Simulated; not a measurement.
rubidium atom (Rb), doublet (all electrons, no relativity).

The input:
Input:
```yaml
crystal:
  periodic: [false, false, false]
  atoms:
    - {symbol: Rb, position_ang: [0.00000000, 0.00000000, 0.00000000]}
basis:
  gaussian:
    orbitals: 3-21G.json
hamiltonian:
  xc: pbe0
magnetization: {spin_polarized: true, initial_magnetization: 1}
```
The basis file holds 3-21G in the JSON format of the Basis Set Exchange, with Cartesian d functions.

Q: Predict the total energy from PBE0/3-21G.

A: -2926.1662 Eh

Q: What <S^2> does PBE0/3-21G give?

A: 0.750

Q: Estimate the number of basis functions that PBE0/3-21G returns for this input.

A: 27
